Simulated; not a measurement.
C3H9NSi can be A, `C/N=C(\C)[SiH3]`, or B, `C=NC[SiH2]C`.

Program: an electronic-structure code. Geometries: PBE0-D4/def2-TZVP. ΔE: electronic, gas phase. CBS: MP2 limit from def2 TZ/QZ plus the TZ coupled-cluster correction, frozen cores. Functionals use def2-TZVPP. B3LYP here is the variant with VWN-RPA as its local correlation; programs differ in this. One conformer a species, not always the lowest.

Q: Which is lower in electronic energy at CCSD(T)/CBS, and by how much? (An estimate is asked.)

A: The calculation gave: B, by 9.0 kcal/mol.

Q: Give E(B) − E(A) in kcal/mol with CCSD/def2-TZVPP, ωB97M-V, HF/def2-TZVPP, PBE-D4, B3LYP, r2SCAN-D4, B2PLYP. (Best estimate.)

A: Computed: CCSD/def2-TZVPP -9.3, ωB97M-V -9.5, HF/def2-TZVPP -9.3, PBE-D4 -8.6, B3LYP -9.2, r2SCAN-D4 -9.2, B2PLYP -9.2. None reverses the order clearly.

Largest T1 diagnostic: 0.012.

Wall times of runs on species here: CCSD(T)/def2-TZVPP single point (2 runs), 2.7 to 4.8 min each. They ran on 4 threads of Arm Neoverse V1 or virtual AMD Turin. Shared hosts; development build.
